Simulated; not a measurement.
The structure below was handed to an optimiser as a first guess. C2H8GaN (intended: SMILES CN[CH2][GaH2]), positions of C1 and Ga4 exchanged.

```xyz
12

C      1.8547    -0.3209     0.1086
N     -0.9827    -0.4094     0.3465
C      0.0961    -0.8772    -0.4766
Ga    -1.0546     1.0385     0.4172
H     -2.1045     1.2770     0.7332
H     -0.7747     1.5298    -0.5326
H     -0.3729     1.4598     1.1825
H     -1.8800    -0.7638    -0.0807
H      0.0218    -1.9938    -0.4663
H     -0.1435    -0.5964    -1.5352
H      3.0749    -1.4138    -0.1100
H      2.2656     1.0702     0.4135
```
Charge 0, spin multiplicity 1.

Task: Does this structure survive relaxation with B3LYP (VWN5)/def2-TZVP, restricted as run, and what comes out?

Result: After 33 energy evaluations the energy has fallen by 2376.6 kJ/mol and it rearranges. Against the start: No longer counted as bonds: C3–H10 (1.12 → 2.12 Å). Newly counted as bonds: C1–C3 (1.94 → 1.48 Å), C1–H10 (2.60 → 1.09 Å), C1–H11 (1.65 → 1.09 Å), C1–H12 (1.48 → 1.09 Å). The end point (Cs): minimum.

Final geometry:
Bond lengths (Å): C1–C3 1.484, C1–H10 1.094, C1–H11 1.094, C1–H12 1.088, N2–C3 1.271, N2–Ga4 2.147, N2–H8 1.017, C3–H9 1.093, Ga4–H5 1.583, Ga4–H6 1.585, Ga4–H7 1.585; angles (°): C3–C1–H10 109.5, C3–C1–H11 109.5, C3–C1–H12 111.9, H10–C1–H11 106.6, H10–C1–H12 109.6, H11–C1–H12 109.6, C3–N2–Ga4 131.6, C3–N2–H8 114.0, Ga4–N2–H8 114.4, C1–C3–N2 123.5, C1–C3–H9 116.8, N2–C3–H9 119.8, N2–Ga4–H5 96.8, N2–Ga4–H6 100.2, N2–Ga4–H7 100.3, H5–Ga4–H6 118.1, H5–Ga4–H7 118.1, H6–Ga4–H7 116.5.

The intended structure (SMILES CN[CH2][GaH2]) lies 60.0 kJ/mol higher at this level. Bonds are judged by distance (1.2 times the sum of covalent radii, 1.32 for bridging hydrogen, 1.5 where pieces are held stiffly; atoms across a flat four-ring of two O, N, S or halogen bridges, and doubly bridged s-block atoms, are not joined).
